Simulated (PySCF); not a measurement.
Ga2H5O5(+)

The system: Ga2H5O5(+), a small molecule (built as: end group OH2+); charge +1, singlet. The structure, one conformer, was relaxed in the gas phase by PBE0-D3(BJ)/def2-SVP. No frequency run checks that it is a minimum.

SMILES: [OH][Ga]([OH])[O][Ga]([OH])[OH2+]

```xyz
12

O     1.351   -0.493    1.016
Ga   -0.205    0.216    1.658
O    -0.410    0.381    3.375
O    -1.183    0.569    0.215
Ga   -0.745    0.235   -1.448
O    -1.289    0.318   -3.092
O     0.978   -0.504   -1.345
H     2.062   -0.784    1.602
H    -1.243    0.747    3.698
H    -2.165    0.686   -3.267
H     1.350   -0.592   -0.323
H     1.538   -0.806   -2.073
```
Atoms count from 1 in this order.

Shieldings: GIAO PBE0/pcSseg-1. Shifts are against computed references at the same level: H TMS (σ 31.27 ppm). Core levels by delta-SCF with SCAN, pcX-2 on the ionised atom and pcseg-1 elsewhere, spin-free X2C; from the vacuum level, for chosen atoms.

Problem. Give the shieldings and core levels atom by atom.

Solution. 
```json
{"atoms": "O1", "bonded to": "1 Ga + 1 H", "σ (ppm)": "285.6", "δ (ppm)": "-", "core level (eV)": "1s 543.69"}
{"atoms": "Ga2", "bonded to": "3 O", "σ (ppm)": "1550.1", "δ (ppm)": "-", "core level (eV)": "-"}
{"atoms": "O3", "bonded to": "1 Ga + 1 H", "σ (ppm)": "300.7", "δ (ppm)": "-", "core level (eV)": "1s 542.62"}
{"atoms": "O4", "bonded to": "2 Ga", "σ (ppm)": "277.9", "δ (ppm)": "-", "core level (eV)": "1s 542.24"}
{"atoms": "Ga5", "bonded to": "3 O", "σ (ppm)": "1577.6", "δ (ppm)": "-", "core level (eV)": "-"}
{"atoms": "O6", "bonded to": "1 Ga + 1 H", "σ (ppm)": "299.9", "δ (ppm)": "-", "core level (eV)": "1s 542.99"}
{"atoms": "O7", "bonded to": "1 Ga + 2 H", "σ (ppm)": "279.0", "δ (ppm)": "-", "core level (eV)": "1s 544.94"}
{"atoms": "H8", "bonded to": "1 O", "σ (ppm)": "27.68", "δ (ppm)": "3.59", "core level (eV)": "-"}
{"atoms": "H9", "bonded to": "1 O", "σ (ppm)": "28.01", "δ (ppm)": "3.26", "core level (eV)": "-"}
{"atoms": "H10", "bonded to": "1 O", "σ (ppm)": "27.82", "δ (ppm)": "3.45", "core level (eV)": "-"}
{"atoms": "H11", "bonded to": "1 O", "σ (ppm)": "14.17", "δ (ppm)": "17.10", "core level (eV)": "-"}
{"atoms": "H12", "bonded to": "1 O", "σ (ppm)": "26.78", "δ (ppm)": "4.49", "core level (eV)": "-"}
```

Values are those of this one static structure; atoms that internal rotation interchanges would show their mean in an NMR spectrum.

Problem. Which of O1, O3, O4, O6, O7 holds its core electrons tightest, and by how much against the loosest?

Solution. O7 (bonded to 1 Ga + 2 H), by 2.70 eV over O4 (bonded to 2 Ga).

Problem. By CAM-B3LYP/def2-SVPD (TDDFT singlets, Tamm-Dancoff triplets), where does absorption start?

Solution. The lowest singlet lies at 6.12 eV (f 0.003), the strongest of the first 6 at 7.12 eV (f 0.171), the lowest triplet at 5.70 eV.

Shieldings and excitations lack spin-orbit coupling, which matters at and next to atoms heavier than Zn.

The 3 runs behind this took 9.9 min in all, one thread each of Arm Neoverse V1 on a shared host, launched as `OMP_NUM_THREADS=1 python cluster_run.py task.json out`.
